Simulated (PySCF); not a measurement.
## Broadened absorption spectrum of Cu(CNMe)Br

Cu(CNMe)Br, C2H3BrCuN (singlet state).
SMILES: `C[N+]#[C-]->[Cu][Br]`

The calculation used TDDFT wB97X-D/def2-SVPD, vertical, gas phase, core orbitals frozen in the response (PySCF). Geometry: PBE0-D3(BJ)/def2-SVP; no solvent, vibrations or thermal averaging. The wB97X-D/def2-SVPD calculation is non-relativistic and has no spin–orbit coupling, an omission that weighs most on bromine.

Computed states:

| state | E (eV) | f |
| --- | --- | --- |
| S1 | 4.75 | 0.0000 |
| S2 | 4.80 | 0.0001 |
| S3 | 4.80 | 0.0000 |
| S4 | 4.91 | 0.031 |
| S5 | 4.91 | 0.031 |
| S6 | 5.37 | 0.0000 |
| S7 | 5.37 | 0.0000 |
| S8 | 5.48 | 0.360 |
| S9 | 5.56 | 0.0049 |
| S10 | 5.56 | 0.0060 |
| S11 | 6.10 | 0.083 |
| S12 | 6.10 | 0.083 |
| S13 | 6.15 | 0.0000 |
| S14 | 6.21 | 0.0001 |
| S15 | 6.21 | 0.0000 |

Broadening: Gaussians 0.25 eV wide at half height, area fixed by f = 4.319×10⁻⁹ ∫ε dν̃. The width is an assumption, not a result. The curve ends short of the highest state used, and states not computed would add to its high-energy end.

Question: Give the broadened spectrum and its maxima.

Answer: 
λ (nm), ε (L mol⁻¹ cm⁻¹) and a bar:
```
    221.1      19671 ###############
    223.3      31743 ########################
    225.4      39064 ##############################
    227.6      37887 #############################
    229.7      29392 #######################
    231.9      18028 ##############
    234.0       9251 #######
    236.2       3803 ###
    238.3       1490 #
    240.5        867 #
    242.6       1275 #
    244.8       2432 ##
    246.9       3986 ###
    249.1       5618 ####
    251.2       6619 #####
    253.4       6676 #####
    255.5       5804 ####
    257.7       4326 ###
    259.8       2859 ##
    262.0       1622 #
    264.1        838 #
    266.3        372 
    268.4        154 
    270.6         55 
    272.7         19 
    274.9          5 
    277.0          2 
    279.2          0 
    281.3          0 
    283.5          0
```

Maxima: 252 nm (4.91 eV), ε about 6800, made up of S4 (50%) and S5 (50%); 226 nm (5.48 eV), ε about 40000, made up of S8 (98%) (ε in L mol⁻¹ cm⁻¹; maxima over ε = 5, shares over 10%).

Question: On this curve, what absorbance would a 10⁻⁴ mol/L sample give at 222 nm over a 1 cm path?

Answer: 222 nm is 5.585 eV, where ε is about 25000 L mol⁻¹ cm⁻¹, so A = ε c l ≈ 2.5 (Beer–Lambert, with the gas-phase spectrum and the assumed width).

Question: What would ε be at 5.48 eV, the highest of these maxima, with half the width (0.125 eV)?

Answer: About 78500 L mol⁻¹ cm⁻¹ against 39800, a factor of about 1.97; a lone state at its own centre would give exactly 2.

Question: Coming from long wavelengths, where does ε first pass 100 L mol⁻¹ cm⁻¹?

Answer: At about 269 nm (4.60 eV), 0.15 eV below S1.

The TDDFT wB97X-D/def2-SVPD run behind this (8 atoms in its input) needed 28 s of wall time on one thread of Intel Xeon Platinum 8488C, with a peak memory of 0.85 GiB. The host was shared with other jobs.
